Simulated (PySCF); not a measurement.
C₅H₄F₂, SMILES C=C=C(F)/C=C\F. Heavy atoms are numbered as in [CH2:1]=[C:2]=[C:3]([F:4])/[CH:5]=[CH:6]\[F:7]. Hydrogens are named by the atom that carries them.

Geometry optimised at PBE0-D3(BJ)/def2-SVP. The structure was generated by enumeration; whether it is a known compound was not checked. The values are those of a single conformer.

Computed with PBE/def2-TZVP (PySCF).

Atomic charges (e), one atom of each kind:

```
atom        IAO  meta-Löwdin  Löwdin  Mulliken
--------  -----  -----------  ------  --------
C1 (CH2)  -0.31        -0.25   -0.18     -0.24
C2        -0.03            …   -0.06      0.02
C3         0.23         0.23   -0.31      0.14
F4        -0.26        -0.25    0.21     -0.16
C5 (CH)   -0.24        -0.20   -0.17     -0.21
C6 (CH)    0.14            …   -0.29      0.06
F7        -0.23            …    0.22     -0.14
H on C1    0.17            …    0.14      0.14
H on C5    0.18            …    0.17      0.13
H on C6    0.16         0.13    0.13      0.11
```

Fill in the missing entries. (An estimate is asked for; the answer gives what the named calculation found.)


- C2, meta-Löwdin: -0.04
- C6 (CH), meta-Löwdin: 0.15
- F7, meta-Löwdin: -0.22
- H on C1, meta-Löwdin: 0.14
- H on C5, meta-Löwdin: 0.15

Give the Mayer and Wiberg (Löwdin basis) orders of the bonds. (An estimate is asked for; the answer gives what the named calculation found.)


| bond | Mayer | Wiberg |
|---|---|---|
| C1–C2 | 1.96 | 2.19 |
| C2–C3 | 1.72 | 1.85 |
| C3–F4 | 1.08 | 1.69 |
| C3–C5 | 1.16 | 1.26 |
| C5–C6 | 1.75 | 2.00 |
| C6–F7 | 1.13 | 1.81 |
